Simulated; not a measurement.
Neutral boron, 5 electrons, occupied as [He] 2s2 2p1.

Method: scalar-relativistic Kohn-Sham, PW91, spin-polarised, spherical densities, point nucleus; open shells are filled with parallel spins first; computed with a radial shooting solver on a logarithmic mesh with Libxc functionals.

Energy parts (eV):
total: -670.421
kinetic: 668.103
electron-nucleus: -1549.538
Hartree: 315.492
exchange-correlation: -104.478

Orbitals (lengths in bohr, moments of r in powers of bohr; <r^-3> diverges for s and p1/2; r(max) is where P^2 peaks; r(90%) holds 90 % of the orbital's charge):
| orbital | occ. | eigenvalue (eV) | <r^-3> | r(max) | r(90%) | <r> |
|---|---|---|---|---|---|---|
| 1s up | 1 | -180.8464 | - | 0.2104 | 0.593 | 0.3295 |
| 1s down | 1 | -180.5481 | - | 0.2103 | 0.592 | 0.3290 |
| 2s up | 1 | -9.9491 | - | 1.511 | 3.08 | 1.936 |
| 2s down | 1 | -8.7346 | - | 1.520 | 3.16 | 1.972 |
| 2p up | 1 | -4.0661 | 0.8221 | 1.563 | 3.86 | 2.252 |
| 2p down | 0 | -2.9801 | 0.7671 | 1.592 | 4.17 | 2.383 |

The highest occupied level is 2p up at -4.066 eV. For comparison, the ionisation energy in NIST's Atomic Spectra Database is 8.298 eV (measured). In exact Kohn-Sham theory the highest level is minus the ionisation energy, but local and semilocal functionals leave it too shallow, through self-interaction and a potential that decays too fast; potentials with the right tail come closer. Summed over all electrons, <r^2> = 16.10 bohr^2, which gives a Langevin (diamagnetic) susceptibility term of -12.8 x 10^-6 cm^3/mol.

The calculation behind this took 0.12 s (wall time) on one thread (processor not recorded).
